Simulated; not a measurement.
`C[CH2][AlH][CH2]C` + `[AlH2][O]CCCl` → `C[CH2][AlH][AlH2]` + `CCOCCCl`  (formal exchange of groups at the Al–C bond)

Computed with an electronic-structure code on PBE0-D4/def2-TZVP structures; ΔE is electronic, products minus reactants. CBS: MP2 limit from def2 TZ/QZ plus the TZ coupled-cluster correction, frozen cores. Functionals use def2-TZVPP. One conformer a species, not always the lowest.

```
             level  ΔE (eV)
        r2SCAN0-D4     2.00
           ωB97X-V     1.94
           ωB97M-V     2.11
               PBE     1.80
           r2SCANh     2.00
           LC-ωPBE     1.96
SCS-MP2/def2-TZVPP     2.09
     HF/def2-QZVPP     1.96
```

(1) What does CCSD(T)/CBS give? (Best estimate.)

Largest T1 diagnostic among the species: 0.011.

Results:

(1) Computed: +2.02 eV. The listed levels differ from it by -0.02, -0.08, 0.09, -0.22, -0.02, -0.06, 0.07, -0.06 eV.

Leaving LDA and LC-ωPBE aside and taking each functional with its dispersion term where it has one, the values, not all of them listed here, spread over 0.29 eV, from revPBE-D4 to ωB97M-V. At CCSD(T), def2-SVP lies −0.12 eV from the extrapolated value and def2-TZVPP −0.05 eV.

CCSD(T)/CBS has its own doubt, a few kJ/mol and more with outer-core shells, so smaller differences from it don't rank the levels.

Wall-clock times of runs on species here: CCSD(T)/def2-TZVPP single point (4 runs), 7 s to 17 min each. They ran on 2 to 4 threads of AMD EPYC 7R13 or Arm Neoverse V1, plus one NVIDIA H100 GPU for one of the runs. Shared hosts and GPUs; development build.
